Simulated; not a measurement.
Reactions of CH$_{4}$BrInO$_{2}$ (`C[O][In]([OH])[Br]`).

Calculated with an electronic-structure code (gas phase, PBE0-D4/def2-TZVP geometries, no zero-point term in ΔE). CBS: MP2 limit from def2 TZ/QZ plus the TZ coupled-cluster correction, frozen cores. This one scheme is used for every species. No spin–orbit coupling; open shells (•) take unrestricted orbitals. Elements past krypton have def2 core potentials. For Br, In outer-core shells are correlated without core-valence functions, which leaves a few kJ/mol of doubt a bond. Scalar relativity is left out up to krypton. Each species was taken in one conformer, which may not be the lowest.

Q: Order these by ΔE at CCSD(T)/CBS, lowest first. (Estimate.)
A. `C[O][In]([OH])[Br]` + H₂S → `C[O][In]([OH])[SH]` + HBr
B. `C[O][In]([OH])[Br]` + H₂O → `[OH][In]([OH])[Br]` + CH₃OH
C. `C[O][In]([OH])[Br]` → `[OH][InH][Br]` + `C=O`
D. `C[O][In]([OH])[Br]` + H–F → `[OH][In]([F])[Br]` + CH₃OH
E. `C[O][In]([OH])[Br]` → `[OH][In][Br]`• + `C[O]`•
F. `C[O][In]([OH])[Br]` + HBr → `[OH][In]([Br])[Br]` + CH₃OH
G. `C[O][In]([OH])[Br]` + `O[SiH3]` → `C[O][In]([OH])[O][SiH3]` + HBr
H. `C[O][In]([OH])[Br]` + HCl → `C[O][In]([Cl])[Br]` + H₂O

A: F (-26.1 kcal/mol), H (-20.8 kcal/mol), D (-5.7 kcal/mol), B (-0.3 kcal/mol), A (+10.5 kcal/mol), G (+21.9 kcal/mol), C (+30.1 kcal/mol), E (+76.1 kcal/mol).

Largest T1 diagnostic: 0.019, for `C[O]`•.

Wall times of runs on species here (2 to 13 atoms): PBE0-D4/def2-TZVP relaxation (18 runs), 0.6 s to 2.2 min each on 2 to 4 threads, plus one NVIDIA H100 GPU for 5 of the runs; PBE0-D4/def2-TZVP vibrational analysis (14 runs), 0.8 s to 2.3 min each on 2 to 4 threads, plus one NVIDIA H100 GPU for one of the runs. They ran on AMD EPYC 7R13 or Arm Neoverse V1 (where recorded). Some hosts and some GPUs were shared, and the program was a development build.
